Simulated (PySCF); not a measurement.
From one molecule to another.

First species: C6H4F2.
Numbering: `[F:1][c:2]1[cH:3][cH:4][cH:5][c:6]([F:7])[cH:8]1` (hydrogens: H9 on C3; H10 on C4; H11 on C5; H12 on C8)

Structure used (GFN2-xTB), in Å, numbered top down from 1:
```
atom  x, y, z in Å
F1    -1.6000   -2.1684   -0.1479
C2    -0.7942   -1.0934   -0.0743
C3     0.5717   -1.2812    0.0434
C4     1.3930   -0.1693    0.1183
C5     0.8590    1.1073    0.0751
C6    -0.5120    1.2520   -0.0431
F7    -1.0389    2.4892   -0.0858
C8    -1.3646    0.1658   -0.1195
H9     0.9722   -2.2815    0.0749
H10    2.4597   -0.2991    0.2112
H11    1.4856    1.9824    0.1317
H12   -2.4303    0.2955   -0.2101
```

Second species: C₆H₈O₃S₂.
InChI=1S/C6H8O3S2/c1-9-5-3-4-6(10-5)11(2,7)8/h3-4H,1-2H3

Levels: PBE0/pcSseg-1 for dipole moment, HOMO energy, LUMO energy and HOMO–LUMO gap; GFN2-xTB for rotational constant A and rotational constant C. Geometries: GFN2-xTB. All species are isolated and taken at one optimised geometry, non-relativistic unless stated; the electronic structure was computed with PySCF and density fitting.

The conformers computed, where there is a choice (atom-mapped SMILES and torsion angles):
- `[CH3:1][O:2][c:3]1[cH:4][cH:5][c:6]([S:7]([CH3:8])(=[O:9])=[O:10])[s:11]1`: C1–O2–C3–C4 179°, C5–C6–S7–C8 -115°

Values for the first species:

```
Dipole moment         : 1.53 D
HOMO energy           : -7.46 eV
LUMO energy           : -0.68 eV
HOMO–LUMO gap         : 6.78 eV
Rotational constant A : 3.774 GHz
Rotational constant C : 1.202 GHz
```

Q: Estimate the same properties for the second species, and the change in each.

A: 
| property | first | second | second less first |
| --- | --- | --- | --- |
| dipole moment | 1.53 D | 5.84 D | +4.31 D |
| HOMO energy | -7.46 eV | -6.80 eV | +0.66 eV |
| LUMO energy | -0.68 eV | -1.06 eV | -0.38 eV |
| HOMO–LUMO gap | 6.78 eV | 5.74 eV | -1.04 eV |
| rotational constant A | 3.774 GHz | 2.082 GHz | -1.692 GHz |
| rotational constant C | 1.202 GHz | 0.447 GHz | -0.755 GHz |

On the first: Point group C2v permits a dipole; with 1.53 D the species has a pure rotational spectrum. The dipole matches unit charges of opposite sign 0.32 Å apart (1 e·Å = 4.8032 D).

On the second: The dipole equals about 19.5 × 10⁻³⁰ C·m (1 D = 3.33564 × 10⁻³⁰ C·m).

Cost: of two timed runs behind this (PBE0/pcSseg-1 NMR shielding; inputs of 12 to 19 atoms), the shorter took 21 s of wall time and the longer 3.3 min, on one thread of Intel Xeon at 2.5 GHz (where recorded). Some hosts were shared with other jobs.
